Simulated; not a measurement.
Task: Coulomb parameter of the 5d shell of the gold ion Au+ in the model configuration [Xe] 4f14 5d9 6p1, as a second difference U = [E(n + 1) + E(n - 1) - 2 E(n)] / (1)^2 with all orbitals relaxed. "Bare": the charge of the atom changes with n. "Screened": the 6p shell takes up the change at fixed total charge, which measures U(5d,5d) + U(6p,6p) - 2 U(5d,6p). Calculated with a radial shooting solver on a logarithmic mesh with Libxc functionals: Dirac Kohn-Sham, PBE, spin-unpolarised, spherical densities, finite nucleus; open shells are shared between the two j in proportion to 2j + 1; Fermi nuclear charge, rms radius 5.4371 fm. Estimate both.

Result: U(bare) = 11.321 eV, U(screened by 6p) = 2.495 eV.

Cost: 5 timed runs behind this needed 0.21 to 0.26 s of wall time each (median 0.24 s), on one thread (processor not recorded).
